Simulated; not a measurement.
Results of a calculation; reference values are marked as such.
All-electron atom: Md4+ in [Rn] 5f11. Level of theory: Dirac Kohn-Sham, relativistic LDA (MacDonald-Vosko exchange, VWN5 correlation), spin-unpolarised, spherical densities, finite nucleus; open shells fill j = l - 1/2 first; Fermi nuclear charge, rms radius 5.89 fm (estimated from 0.836 A^(1/3) + 0.57 fm) (a radial shooting solver on a logarithmic mesh with Libxc functionals).

X-ray form factor f0, the Fourier transform of the density (f0(0) = 97):

sin(theta)/lambda (1/angstrom)  f0 (electrons)
0.05                                    96.196
0.1                                     93.898
0.15                                    90.413
0.2                                     86.148
0.25                                    81.518
0.3                                     76.858
0.4                                     68.265
0.5                                     61.100
0.6                                     55.245
0.8                                     46.278
1                                       39.667
1.25                                    33.386
1.5                                     28.363
2                                       20.726

Cost: the run behind this took 0.18 s of wall time on one thread (processor not recorded).
